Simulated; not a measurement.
The program was given this input:
Input:
```yaml
crystal:
  periodic: [false, false, false]
  atoms:
    - {symbol: P, position_ang: [-0.00000000, -0.00000000, -0.08742886]}
    - {symbol: H, position_ang: [0.00000000, 0.00000000, 1.31143294]}
basis:
  gaussian:
    orbitals: def2-TZVP
hamiltonian:
  xc: pbe
magnetization: {spin_polarized: true, initial_magnetization: 2}
```

Question: Estimate the number of basis functions that PBE/def2-TZVP returns for this input.

Answer: 43

Question: What is the computed total energy (PBE/def2-TZVP)?

Answer: -9298.7049 eV
